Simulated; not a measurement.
Input (SVWN5/def2-TZVPD):

Input:
```yaml
crystal:
  periodic: [false, false, false]
  atoms:
    - {symbol: C, position_ang: [-1.86451500, -0.19305099, -0.30229087]}
    - {symbol: C, position_ang: [-0.56333315, -0.04154812, 0.48026975]}
    - {symbol: C, position_ang: [0.64701013, 0.05136304, -0.42749150]}
    - {symbol: O, position_ang: [1.80978774, 0.19009325, 0.38569311]}
    - {symbol: H, position_ang: [-1.85657416, -1.09701737, -0.91613990]}
    - {symbol: H, position_ang: [-2.02991663, 0.65781071, -0.96765210]}
    - {symbol: H, position_ang: [-2.72100087, -0.25792182, 0.36994247]}
    - {symbol: H, position_ang: [-0.59818899, 0.85497302, 1.10460412]}
    - {symbol: H, position_ang: [-0.42584240, -0.88977339, 1.15582038]}
    - {symbol: H, position_ang: [0.54058237, 0.91196633, -1.10137152]}
    - {symbol: H, position_ang: [0.71473927, -0.85110660, -1.04961729]}
    - {symbol: H, position_ang: [2.58292759, 0.24973953, -0.18405526]}
basis:
  gaussian:
    orbitals: def2-TZVPD
hamiltonian:
  xc: {name: SVWN5}
total_charge: 1
magnetization: {spin_polarized: true, initial_magnetization: 1}
```

End of the output:

```
integrals: 0.11 GiB planned
1114 factors; their error is unknown
mean field: 1.27 GiB planned
mean field evaluation 1: about -5213.5934 eV, gradient 7.0e1 eV
mean field evaluation 2: about -5155.3430 eV, gradient 1.2e2 eV
mean field evaluation 4: about -5229.1007 eV, gradient 3.7e1 eV
mean field evaluation 8: about -5235.1261 eV, gradient 1.9e0 eV
mean field evaluation 16: about -5235.1035 eV, gradient 7.9e-2 eV
mean field evaluation 32: about -5235.1035 eV, gradient 1.1e-5 eV
mean field evaluation 64: about -5234.1427 eV, gradient 3.4e-3 eV
mean field -5235.10351004 eV, -192.3865055135 hartree, gradient 1.1e-5 eV, S^2 0.751119; 6 other end points of the search recorded, 0 dependent functions left out
reference -5235.10355543 eV, -192.3865071815 hartree; 17, 16 occupied and 206, 207 virtual orbitals, 1114 factors
Total energy: -5235.10355543 eV, -192.3865071815 hartree
```
